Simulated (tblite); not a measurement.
Compound: C7H14P2.
Atom-mapped SMILES: `[CH2:1]=[CH:2][PH:3][CH2:4][CH2:5][PH:6]/[CH:7]=[CH:8]\[CH3:9]` (hydrogens: H10, H11 on C1; H12 on C2; H13 on P3; H14, H15 on C4; H16, H17 on C5; H18 on P6; H19 on C7; H20 on C8; H21, H22, H23 on C9)

Geometry (GFN2-xTB, Å), atoms numbered from 1 in this order:
```
atom  x, y, z in Å
C1     4.2678    1.2015    0.6266
C2     3.3390    1.6776   -0.1881
P3     1.6093    1.1367   -0.2881
C4     1.7330   -0.6451    0.1929
C5     0.4023   -1.3145   -0.1337
P6    -0.9558   -0.0719    0.1556
C7    -2.3732   -1.2077   -0.0221
C8    -3.6260   -0.7971   -0.1761
C9    -4.0286    0.6319   -0.2916
H10    4.0830    0.3703    1.2863
H11    5.2590    1.6245    0.6648
H12    3.5518    2.5371   -0.8139
H13    1.6484    0.9201   -1.6754
H14    2.5810   -1.1334   -0.2955
H15    1.8950   -0.6662    1.2753
H16    0.3723   -1.6576   -1.1717
H17    0.2335   -2.1791    0.5156
H18   -1.0064    0.4032   -1.1627
H19   -2.1545   -2.2637    0.0845
H20   -4.4303   -1.5208   -0.2447
H21   -4.3977    0.8427   -1.2961
H22   -4.8299    0.8578    0.4109
H23   -3.1779    1.2805   -0.0836
```

Calculated harmonic vibrations of the isolated species, GFN2-xTB (tblite), most abundant isotopes, no scaling. Errors from tens to a few hundred cm⁻¹ against measured bands are possible. Modes of hydrogen on phosphorus can be 10 to 20 % off. One conformer, not necessarily the lowest.

Harmonic wavenumbers (cm⁻¹): 30.5, 51.0, 65.0, 71.8, 107.5, 119.2, 143.2, 153.5, 174.7, 230.6, 346.2, 355.3, 420.0, 502.9, 523.7, 658.6, 675.5, 698.4, 708.8, 740.2, 746.4, 778.4, 852.3, 880.3, 885.1, 892.8, 907.2, 956.2, 980.2, 1002.5, 1003.0, 1035.6, 1040.4, 1066.1, 1082.1, 1141.9, 1211.9, 1233.8, 1240.9, 1250.0, 1305.6, 1395.8, 1401.2, 1437.5, 1453.2, 1463.8, 1471.9, 1654.2, 1674.6, 2203.2, 2222.2, 2924.6, 2935.2, 2940.0, 2942.7, 2989.9, 3005.9, 3013.0, 3016.4, 3021.7, 3035.2, 3087.9, 3116.1.

A = 3528, B = 444.5, C = 406.5 MHz; mass 160.057 u (most abundant isotopes); point group C1, symmetry number 1.

Q: What is the zero-point energy?

A: ½Σν̃ = 40338 cm⁻¹ = 115.33 kcal/mol.

Q: Give the ideal-gas entropy at 350 K and 1 bar in the rigid-rotor, harmonic-oscillator model (classical rotation).

A: Translation 41.94, rotation 31.08, vibration 50.12: S = 123.1 cal/(mol K).

Q: And Cp and H(350 K) − H(0)?

A: Cp = 53.53 cal/(mol K), of which vibrations give 45.59 (their classical limit is 63 R = 125.2); H(350 K) − H(0) = 11.27 kcal/mol without the zero-point energy, 8.49 from vibrations.

Q: What must be added to the electronic energy to get the Gibbs energy at 350 K and 1 bar?

A: ZPE + [H(350 K) − H(0)] − T·S = 115.33 + 11.27 − 43.10 = 83.50 kcal/mol.

Q: Which modes carry the vibrational entropy at 350 K?

A: 30.5 cm⁻¹: 6.11; 51.0 cm⁻¹: 5.10; 65.0 cm⁻¹: 4.62; 71.8 cm⁻¹: 4.42; 107.5 cm⁻¹: 3.63; 119.2 cm⁻¹: 3.42 cal/(mol K); the other 57 give 22.82 together.

Q: Blend soft modes into free rotors: weight 1/[1 + (100 cm⁻¹/ν̃)⁴] for the oscillator and the rest for a rotor with moment μB/(μ + B), μ = h/(8π²ν), B = 10⁻⁴⁴ kg m². What vibrational entropy results?

A: 44.42 cal/(mol K) in place of 50.12, which changes −T·S at 350 K by +2.00 kcal/mol.

Hindered rotation and anharmonicity are outside this model. Other conformers, if any are populated, would add a mixing term that is left out. The structure is chiral; the term R ln 2 for an equal mix with its mirror image is left out.

Time: 1.2 s. Hardware: Arm Neoverse V1, one thread, on a shared host. The figure is for the frequency step alone.
